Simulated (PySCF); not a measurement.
# Polarisability and C₆ of At⁻ (astatine, charge -1)

[Rn], closed-shell 1S. Calculation: PySCF 2.14, in aug-cc-pwCVDZ-PP with ECP60MDF (6s5p4d1f, 48 functions); a scalar-relativistic core potential. Coupled (time-dependent) response in atomic units; α is the mean over directions. A double-zeta set is small for polarisabilities.

| method | mean α (bohr³) | C₆ (like pair) | S(−4) |
| --- | --- | --- | --- |
| UHF | 60.07 | 931.0 | 777.2 |
| PBE | 68.83 | 1096 | 1188 |
| PBE0 | 65.53 | 1033 | 1012 |
| PBEsol | 68.71 | 1091 | 1181 |
| BP86 | 68.22 | 1078 | 1181 |

S(−4) is the Cauchy moment in α(ω) = α(0) + S(−4) ω² + …

α(iu) at BP86:

```
u (hartree)  α(iu) (bohr³)
          0          68.22
     0.0500          65.47
      0.100          59.08
      0.200          45.23
      0.300          34.46
      0.500          20.90
      0.750          12.49
       1.00          8.331
       1.50          4.638
       2.00          3.080
       3.00          1.743
       5.00         0.8168
```

A single London oscillator, α(iu) = α/(1 + u²/ω²), gives C₆ = (3/4) ω α². Matching the computed C₆ needs ω = 4 × 1078 / (3 × 68.22²) = 0.309 hartree.

For an ion, C₆ is the dispersion term alone; charge-induced terms of lower order in 1/R come first.

Energies and moments cover only the electrons outside the core potential. Spin-orbit coupling, which splits the p, d and f shells strongly at this Z, is absent.
